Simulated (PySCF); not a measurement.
**Relaxation of triplet [MdH2]+**

These are results of PySCF, UPBE0, basis Md Stuttgart RSC 1997 with ECP60, H def2-TZVP (scalar-relativistic core potentials, no spin–orbit coupling, density fitting), not measurements. A (50,194) grid was used.

A hand-made bent start, of C2v symmetry, held to at least that symmetry:

```xyz
3
charge 1 multiplicity 3, angstrom
Md    0.0000    0.0000   -0.0089
H     1.6457    0.0000    1.1434
H    -1.6457    0.0000    1.1434
```

What does it relax to?

It ends at C2v with Md–H 2.013 Å (×2); H–Md–H 166.0°. A frequency run shows a minimum. Other isomers or separated fragments may lie lower.

How much energy is released, and in how many steps?

12.6 kJ/mol in 14 steps.

Open d and f shells are described by one determinant, and the ground state may have another occupation or spin. The pruned grid is coarse for the open f shell: energies are uncertain by about 2 kJ/mol and soft modes are noisy. At this level a broken-symmetry Ms = 0 minimum of D∞h symmetry lies 3 kJ/mol below this structure. No spin–orbit coupling is included, which matters more the heavier the element.

The relaxation took roughly 5 core-minutes on a shared host.
